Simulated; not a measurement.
Species: Ni2+. Configuration: [Ne] 3s1.5 3p6 3d8 4d0.5 (fractional occupations, a model configuration).

Calculated with a radial shooting solver on a logarithmic mesh with Libxc functionals: Dirac Kohn-Sham, PBE, spin-unpolarised, spherical densities, finite nucleus; open shells fill j = l - 1/2 first; Fermi nuclear charge, rms radius 3.7757 fm.

Energy parts (hartree):
| part | energy |
|---|---|
| total | -1517.29108 |
| kinetic | 1541.78416 |
| electron-nucleus | -3621.36699 |
| Hartree | 624.79175 |
| exchange-correlation | -62.49999 |

Orbitals (lengths in bohr, moments of r in powers of bohr; r(max) is where P^2 peaks):
| orbital | occ. | eigenvalue (hartree) | r(max) | <r> | <r^2> | <1/r> |
|---|---|---|---|---|---|---|
| 1s1/2 | 2 | -302.7758 | 0.03539 | 0.05408 | 0.003935 | 28.09 |
| 2s1/2 | 2 | -37.05597 | 0.2046 | 0.2447 | 0.07071 | 6.099 |
| 2p1/2 | 2 | -32.45400 | 0.1630 | 0.2130 | 0.05580 | 6.051 |
| 2p3/2 | 4 | -31.81082 | 0.1656 | 0.2162 | 0.05737 | 5.926 |
| 3s1/2 | 1.5 | -5.04682 | 0.6390 | 0.7376 | 0.6281 | 1.929 |
| 3p1/2 | 2 | -3.64095 | 0.6410 | 0.7669 | 0.6931 | 1.801 |
| 3p3/2 | 4 | -3.55903 | 0.6487 | 0.7767 | 0.7107 | 1.772 |
| 3d3/2 | 4 | -1.26657 | 0.6231 | 0.9243 | 1.099 | 1.430 |
| 3d5/2 | 4 | -1.25702 | 0.6258 | 0.9292 | 1.111 | 1.422 |
| 4s1/2 | 0 | -0.89409 | 1.962 | 2.270 | 5.860 | 0.5775 |
| 4p1/2 | 0 | -0.63895 | 2.308 | 2.712 | 8.410 | 0.4779 |
| 4p3/2 | 0 | -0.63264 | 2.332 | 2.738 | 8.570 | 0.4727 |
| 4d3/2 | 0.5 | -0.33238 | 3.764 | 4.243 | 20.52 | 0.3046 |
| 4d5/2 | 0 | -0.33187 | 3.772 | 4.251 | 20.59 | 0.3042 |
| 4f5/2 | 0 | -0.17986 | 5.780 | 6.511 | 47.30 | 0.1739 |
| 4f7/2 | 0 | -0.17986 | 5.780 | 6.511 | 47.30 | 0.1739 |

The highest occupied level is 4d3/2 at -9.045 eV. The configuration is held as typed, so some empty levels lie below it. The electron density at the nucleus is 1.954e+04 e/bohr^3.

Run time: the run behind this took 0.16 s on one thread (processor not recorded).
